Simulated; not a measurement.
`C[Se]BF` + `C[O][Al]([OH])[F]` → `C[O][Al]([F])[O]C` + `FB[SeH]`  (substitution at a C–Se bond)

Gas-phase electronic energies from the program, PBE0-D4/def2-TZVP geometries. CCSD(T)/CBS adds triple-zeta CCSD(T) − MP2 to the extrapolated MP2 energy (def2 sets, frozen cores). This one scheme is used for every species. DFT in def2-TZVPP. B3LYP here is the variant with VWN-RPA as its local correlation; programs differ in this. For Se outer-core shells are correlated without core-valence functions, which leaves a few kJ/mol of doubt a bond. Scalar relativity is left out up to krypton. Each species was taken in one conformer, which may not be the lowest.

`C[Se]BF`:

Cartesian coordinates in Å:
```
C -0.729 0.846 -0.696
Se 0.475 -0.657 -1.007
B 0.909 -1.060 0.821
F 1.735 -2.059 1.082
H -0.799 1.029 0.374
H -0.329 1.723 -1.199
H -1.708 0.599 -1.099
H 0.446 -0.423 1.723
```

`C[O][Al]([OH])[F]`:

```xyz
9

C     0.583   -0.503   -1.412
O     0.866   -0.279   -0.059
Al    0.001    0.287    1.250
O    -1.612    0.742    1.081
F     0.757    0.388    2.704
H     0.747   -1.557   -1.656
H     1.253    0.096   -2.036
H    -0.450   -0.246   -1.673
H    -2.145    1.071    1.802
```

`C[O][Al]([F])[O]C`:

Cartesian coordinates in Å:
```
C 1.211 0.491 -1.630
O 0.958 -0.787 -1.132
Al 0.092 -1.526 0.089
F 0.190 -3.158 0.188
O -0.864 -0.754 1.219
C -1.273 0.532 1.570
H 2.285 0.702 -1.596
H 0.694 1.277 -1.066
H 0.888 0.557 -2.674
H -0.963 0.758 2.595
H -2.364 0.604 1.524
H -0.855 1.305 0.913
```

`FB[SeH]`:

Z-matrix (Å, degrees):
```
B
F 1 1.320
Se 1 1.934 2 118.0
H 1 1.194 2 119.8 3 180.0
H 3 1.467 1 93.3 2 -180.0
```

Is it downhill or uphill in electronic energy at CCSD(T)/CBS, and by how much? (Best estimate.)

The calculation gave: Uphill: ΔE = +15.7 kcal/mol.

What do these levels give: B3LYP-D4, BHLYP-D4, B2PLYP, PBE, revPBE, CCSD/def2-SVP? (Best estimate.)

The program gave: B3LYP-D4 13.6, BHLYP-D4 12.9, B2PLYP 14.7, PBE 15.1, revPBE 15.1, CCSD/def2-SVP 8.7 kcal/mol.

Largest T1 diagnostic among the species: 0.012.

At CCSD(T), def2-SVP lies −6.7 kcal/mol from the extrapolated value and def2-TZVPP −0.4 kcal/mol. Leaving LDA and LC-ωPBE aside and taking each functional with its dispersion term where it has one, the values, not all of them listed here, spread over 2.8 kcal/mol, from CAM-B3LYP-D4 to PBE-QIDH. LDA lies −0.9 kcal/mol from PBE without D4.

Wall-clock times of runs on species here (5 to 12 atoms): PBE0-D4/def2-TZVPP single point (4 runs), 1.2 to 4.1 s each on 2 to 4 threads; CAM-B3LYP-D4/def2-TZVPP single point (4 runs), 1.4 to 5.5 s each on 2 to 4 threads; B3LYP-D4/def2-TZVPP single point (4 runs), 1.9 to 6 s each on 2 to 4 threads; LC-wPBE/def2-TZVPP single point, 4 s on 2 threads; PBE0-D4/def2-TZVP relaxation (4 runs), 13 to 59 s each on 2 to 4 threads; PBE0-D4/def2-TZVP vibrational analysis (4 runs), 41 s to 4 min each on 2 to 4 threads. The processor was AMD EPYC 9R45 (where recorded). Some hosts were shared with other jobs. The program was a development build.
